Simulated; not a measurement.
Isoelectronic series with 4 electrons, each ion in its NIST ground configuration. Calculated with a radial shooting solver on a logarithmic mesh with Libxc functionals: Dirac Kohn-Sham, PBEsol, spin-unpolarised, spherical densities, point nucleus. Total energies (hartree) and mean radii <r> (bohr):

ion     configuration  E (hartree)    2s1/2    1s1/2
Nd56+        [He] 2s2   -4647.6524  0.09534  0.02353
Tb61+        [He] 2s2   -5520.3088  0.08660  0.02142
Yb66+        [He] 2s2   -6485.7094  0.07902  0.01958
Re71+        [He] 2s2   -7550.9403  0.07236  0.01797
Hg76+        [He] 2s2   -8724.6528  0.06644  0.01652
At81+        [He] 2s2  -10017.5356  0.06111  0.01522
Th86+        [He] 2s2  -11442.9978  0.05627  0.01404
Am91+        [He] 2s2  -13018.1868  0.05182  0.01294
Fm96+        [He] 2s2  -14765.5702  0.04770  0.01192
Db101+       [He] 2s2  -16715.5159  0.04383  0.01096
Ds106+       [He] 2s2  -18910.7720  0.04016  0.01004

Time and hardware: 11 timed runs behind this needed 0.02 s of wall time each, on one thread (processor not recorded).
